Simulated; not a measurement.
Reactions of `COC=[N][GaH2]`.

Calculated with an electronic-structure code (gas phase, PBE0-D4/def2-TZVP geometries, no zero-point term in ΔE). CBS: MP2 limit from def2 TZ/QZ plus the TZ coupled-cluster correction, frozen cores. This one scheme is used for every species. Double bonds are as drawn, so ΔE can hold a change between cis and trans. DFT in def2-TZVPP. Triplets are unrestricted, without spin–orbit coupling. For As, Ga outer-core shells are correlated without core-valence functions, which leaves a few kJ/mol of doubt a bond. Scalar relativity is left out up to krypton. One conformer a species, not always the lowest. Close contacts that the SMILES don't draw, and that count in the energies: Ga···O 2.19 Å in `COB[O][GaH2]`; Ga···O 2.21 Å in `OB[NH][GaH2]`.

```tsv
reaction	CCSD/CBS(def2) (kJ/mol)	PBE0-D4 (kJ/mol)
`CO/C=[N]/[GaH2]` + `C[Si](C)(C)F` → `C[Si](C)(F)[GaH2]` + `C/N=C/OC`	116	104
`CO/C=[N]/[GaH2]` + CH₃NH₂ → dimethylamine + `O/C=[N]/[GaH2]`	-16	-18
`CO/C=[N]/[GaH2]` + H₂ → `C=[N][GaH2]` + CH₃OH	-5	9
`CO/C=[N]/[GaH2]` + `COBO` → `COB[O][GaH2]` + `COC=N`	-48	-42
`CO/C=[N]/[GaH2]` → `C=N[CH2][GaH][OH]`	-58	-43
`CO/C=[N]/[GaH2]` → `[CH2]` (triplet) + `O/C=[N]/[GaH2]`	381	390
`CO/C=[N]/[GaH2]` + PH₃ → `[PH2][GaH2]` + `COC=N`	-11	-18
`CO/C=[N]/[GaH2]` + `[SiH3]N[AsH2]` → `CN([SiH3])[AsH2]` + `O/C=[N]/[GaH2]`	-1	-3
`CO/C=[N]/[GaH2]` + `NBO` → `OB[NH][GaH2]` + `COC=N`	-2	4
`CO/C=[N]/[GaH2]` + `C[SiH2]O` → `C[SiH2][O][GaH2]` + `COC=N`	-48	-43
```

Give the CCSD(T)/CBS values in the same order. (An estimate is asked.)

Computed: 117, -15, 1, -48, -59, 393, -10, -2, -2, -46 kJ/mol.

Largest T1 diagnostic: 0.017, for `C=[N][GaH2]`.

Wall-clock times of runs on species here (2 to 14 atoms): PBE0-D4/def2-TZVPP single point (23 runs), 0.05 to 4.5 s each on 2 to 4 threads, plus one NVIDIA H100 GPU for one of the runs; PBE0-D4/def2-TZVP vibrational analysis (21 runs), 0.15 s to 3.4 min each on 2 to 4 threads, plus one NVIDIA H100 GPU for one of the runs. They ran on various AMD EPYC, Arm Neoverse and Intel Xeon processors (where recorded). Some hosts and some GPUs were shared, and the program was a development build.
